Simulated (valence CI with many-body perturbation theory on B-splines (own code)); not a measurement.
Values are calculated unless marked as measured or tabulated.
# Hs⁹⁴⁺: magnetic and hyperfine properties of the levels

Method: valence CI with perturbative core correlation (CI+MBPT): four valence electrons over a frozen Dirac-Fock core [Ne], a basis of 11 s, 11 p, 10 d, 8 f, 5 g, 2 h functions for each j, with the one-electron correlation potential Σ1 (screened to all orders), the two-electron term Σ2, the three-electron term Σ3, Breit, model QED; selected single and double excitations, second order for the rest, scaled by the run's own slope (own B-spline code, finite nucleus).

The last digits are not significant, and no measured levels were compared; by estimate large intervals hold to a few tenths of a per cent, small ones and those within an open d or f shell to about a per cent. Among the levels kept, up to 690 cm⁻¹ of a level comes from second order outside the variational space, and about a tenth of that is noise between levels of different J, which matters for small intervals.

A/g_I is the dipole constant over the nuclear g factor μ/I (μ in nuclear magnetons, uniformly magnetised nucleus), B/Q the quadrupole constant per barn. Both hold the static response of the core; the bare values leave it out. Large factors of s and p1/2 electrons are usually good to 5 to 10 %; those of open d and f shells near neutrality can be off by tens of per cent, and small factors of p3/2, d and f electrons come from cancelling terms and can be off by a factor of two or in sign, in half-filled shells by more. B is blank for J = 1/2, where it vanishes, and for nearly pure S terms. Energies count from the lowest level. Levels with J = 0 are left out.

Levels are named by their leading jj configuration (3d3/2^4 stands for four electrons in 3d with j = 3/2), which in mixed levels can hold well under half, so a name can repeat and another be missing. Letters in brackets count levels of one name in rising energy.

| Level | E (eV) | g | A/g_I (MHz) | A/g_I bare | B/Q (MHz/b) | B/Q bare |
| --- | --- | --- | --- | --- | --- | --- |
| (3s^2 3p1/2 3p3/2) J=1 | 2423.7 | 1.473 | -4290000 | -4220000 | 948000 | 939000 |
| (3s^2 3p1/2 3p3/2) J=2 | 2436.4 | 1.133 | 5940000 | 5860000 | 1850000 | 1830000 |
| (3s 3p1/2^2 3p3/2) J=2 | 2743.1 | 1.452 | 1.32e+07 | 1.29e+07 | 1800000 | 1790000 |
| (3s 3p1/2^2 3p3/2) J=1 | 2776.0 | 1.020 | -9570000 | -9390000 | 756000 | 751000 |
| (3s^2 3p1/2 3d3/2) J=2 | 2779.8 | 0.752 | 5910000 | 5840000 | 430000 | 436000 |
| (3s^2 3p1/2 3d3/2) J=1 | 2870.3 | 0.912 | -7020000 | -6890000 | 434000 | 433000 |
| (3s 3p1/2^2 3d3/2) J=1 | 3108.0 | 0.460 | -1.23e+07 | -1.20e+07 | 174000 | 178000 |
| (3s 3p1/2^2 3d3/2) J=2 | 3121.2 | 1.076 | 1.32e+07 | 1.29e+07 | 345000 | 352000 |
| (3s^2 3p1/2 3d5/2) J=2 | 3275.0 | 1.263 | -3270000 | -3210000 | 274000 | 275000 |
| (3s^2 3p1/2 3d5/2) J=3 | 3279.6 | 1.080 | 3680000 | 3640000 | 311000 | 313000 |
| (3s 3p1/2^2 3d5/2) J=3 | 3595.7 | 1.308 | 8700000 | 8570000 | 303000 | 304000 |
| (3s 3p1/2^2 3d5/2) J=2 | 3620.7 | 1.030 | -8360000 | -8200000 | 248000 | 250000 |
| (3s^2 3p3/2^2) J=2 | 4876.4 | 1.300 | 849000 | 840000 | 49400 | 48800 |
| (3s 3p1/2 3p3/2^2) J=2 [a] | 5146.3 | 1.489 | 6580000 | 6470000 | 130000 | 128000 |
| (3s 3p1/2 3p3/2^2) J=3 | 5178.9 | 1.287 | 1.21e+07 | 1.19e+07 | 103000 | 103000 |
| (3s 3p1/2 3p3/2^2) J=2 [b] | 5208.7 | 1.105 | 2340000 | 2320000 | -5640 | -5230 |
| (3s 3p1/2 3p3/2^2) J=1 [a] | 5214.8 | 1.213 | 5780000 | 5700000 | -1160000 | -1150000 |
| (3s 3p1/2 3p3/2^2) J=1 [b] | 5241.9 | 1.300 | 1.27e+07 | 1.25e+07 | 1110000 | 1100000 |
| (3s^2 3p3/2 3d3/2) J=3 | 5268.3 | 1.051 | 1200000 | 1200000 | 2150000 | 2140000 |
| (3s^2 3p3/2 3d3/2) J=1 | 5290.4 | 1.129 | 1430000 | 1420000 | -998000 | -991000 |
| (3s^2 3p3/2 3d3/2) J=2 | 5293.9 | 1.036 | -691000 | -661000 | -83300 | -82600 |
| (3s 3p1/2 3p3/2 3d3/2) J=2 [a] | 5485.6 | 1.063 | 2550000 | 2520000 | -121000 | -120000 |
| (3s 3p1/2 3p3/2 3d3/2) J=1 [a] | 5496.3 | 1.070 | 3960000 | 3910000 | -856000 | -852000 |
| (3s 3p1/2 3p3/2 3d3/2) J=3 [a] | 5505.7 | 1.089 | 7580000 | 7470000 | 835000 | 831000 |
| (3s 3p1/2 3p3/2 3d3/2) J=4 | 5534.2 | 1.108 | 9540000 | 9400000 | 2120000 | 2110000 |
| (3s 3p1/2 3p3/2 3d3/2) J=2 [b] | 5538.4 | 1.251 | 7420000 | 7310000 | -100000 | -102000 |
| (3s 3p1/2 3p3/2 3d3/2) J=2 [c] | 5553.3 | 0.897 | 6610000 | 6520000 | -652000 | -644000 |
| (3s 3p1/2 3p3/2 3d3/2) J=3 [b] | 5571.4 | 1.070 | 5450000 | 5380000 | 1320000 | 1320000 |
| (3s 3p1/2 3p3/2 3d3/2) J=1 [b] | 5580.7 | 1.184 | 1.88e+07 | 1.85e+07 | 571000 | 568000 |
| (3s 3p1/2 3p3/2 3d3/2) J=3 [c] | 5583.5 | 1.069 | 3720000 | 3670000 | 1790000 | 1780000 |
| (3s 3p1/2 3p3/2 3d3/2) J=1 [c] | 5585.6 | 1.175 | 1.86e+07 | 1.83e+07 | 477000 | 474000 |
| (3s 3p1/2 3p3/2 3d3/2) J=2 [d] | 5595.1 | 1.208 | 1190000 | 1190000 | 1090000 | 1080000 |
| (3s 3p1/2 3p3/2 3d3/2) J=2 [e] | 5627.0 | 0.984 | -812000 | -780000 | 97500 | 101000 |
| (3s 3p1/2 3p3/2 3d3/2) J=1 [d] | 5635.6 | 0.995 | -3230000 | -3160000 | -725000 | -721000 |

The run behind this took 2.4 min of wall time on one thread of Arm Neoverse V1. The host was shared with other jobs, which can slow a run.
